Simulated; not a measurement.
The numbers below are computed, except where a source is named.
Species: Tl XIX. Configuration: [Kr] 4d10 4f14 5p3 (not the ground configuration). Code: a radial shooting solver on a logarithmic mesh with Libxc functionals. Model: scalar-relativistic Kohn-Sham, SCAN, spin-polarised, spherical densities, finite nucleus; open shells are filled with parallel spins first (spin-orbit coupling, left out, can overturn this in heavy ions); meta-GGA in the generalised Kohn-Sham scheme; Fermi nuclear charge, rms radius 5.4759 fm.

Normalised radial functions P(r) = r R(r), r in bohr:

r         4d down
0.001572   0.0001
0.002064   0.0002
0.002688   0.0004
0.0035     0.0009
0.004557   0.0017
0.005981   0.0036
0.007788   0.0072
0.01014    0.0142
0.01321    0.0279
0.0172     0.0536
0.02257    0.1021
0.02939    0.1836
0.03827    0.3137
0.04983    0.5009
0.06541    0.7373
0.08517    0.9442
0.1109     0.9977
0.1444     0.7402
0.1895     0.0721
0.2468    -0.8096
0.3214    -1.5199
0.4185    -1.6927
0.5493    -1.2935
0.7153    -0.6965
0.9314    -0.2501
1.213     -0.0544
1.592     -0.0058
2.073     -0.0003
2.699     0.0000

4d down: eigenvalue -774.88 eV, 1 radial node at r = 0.194 bohr, <r> = 0.434 bohr, 90 % of the charge inside 0.643 bohr.

Empty levels of this run are not shown, since the potential may be unsettled where no density lies.

The calculation behind this needed 0.23 s of wall time on one thread of AMD EPYC 7R43. The host was shared with other jobs, which can slow a run.
